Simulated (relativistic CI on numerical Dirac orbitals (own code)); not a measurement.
What each ingredient does to the levels of Mc LXVI

Base calculation: Dirac-Coulomb-Breit CI, separate exchange-only KLI orbitals for each configuration, model QED (radiative potential, 1s self-energy scaled to tabulated hydrogen-like ionisation energies up to Z = 110 and extrapolated), unscaled Slater integrals.

Configurations in the expansion (outside the closed core [Ar] 3d10): 4s²4p⁶4d¹⁰4f⁴, 4s²4p⁶4d¹⁰4f³5s, 4s²4p⁵4d¹⁰4f⁵, 4s²4p⁶4d¹⁰4f²5s², 4s4p⁶4d¹⁰4f⁵, 4s²4p⁶4d¹⁰4f²5s5p, 4s²4p⁶4d¹⁰4f³5d, 4s²4p⁶4d⁹4f³5s², 4s²4p⁶4d¹⁰4f²5p², 4s²4p⁶4d¹⁰4f³6s. Levels of other configurations are missing.

Variants: (1) valence Slater integrals scaled by 0.9; (2) QED terms removed; (3) one mean potential for all configurations. Shifts of the energy above 4s²4p⁶4d¹⁰4f⁴ ³H4, in cm⁻¹, for the lowest level and the first level of each name with at least 55 % of one term (blank where a level changes its place among those of its configuration and J or its character, or is not in the variant):

```csv
Level,Base,Δ(1),Δ(2),Δ(3)
4s²4p⁶4d¹⁰4f⁴ ³H4,0,0,0,0
4s²4p⁶4d¹⁰4f⁴ ³P0,212047,-20001,+1,+263
4s²4p⁶4d¹⁰4f⁴ ⁵I5,364891,+4398,-1281,-375
4s²4p⁶4d¹⁰4f⁴ ⁵F1,418445,-664,-1266,-295
4s²4p⁶4d¹⁰4f⁴ ⁵I6,762550,+4913,-2540,-699
4s²4p⁶4d¹⁰4f⁴ ⁵F2,831570,-1168,-2539,-607
4s²4p⁶4d¹⁰4f⁴ ³M9,848084,-4864,-2548,-627
4s²4p⁶4d¹⁰4f⁴ ³P1,849225,-2705,-2544,-591
4s²4p⁶4d¹⁰4f⁴ ³L8,856057,-5012,-2558,-619
4s²4p⁶4d¹⁰4f⁴ ¹N10,908301,-11007,-2560,-575
4s²4p⁶4d¹⁰4f⁴ ⁵D0,985501,-15260,-2548,-427
```

At this charge energies of transitions that change n are usually good to better than 1 %, and those within a shell (Δn = 0) to a few per cent.

Ionisation energy from the two ground configurations alone: base 4415.04 eV.

LS names give the leading component of a level, which can be under half, so a name can repeat, a term be missing and a line seem to break the LS rules.

Run times: 4 timed runs behind this took 1.7 to 2.3 s of wall time each, on one thread (processor not recorded).
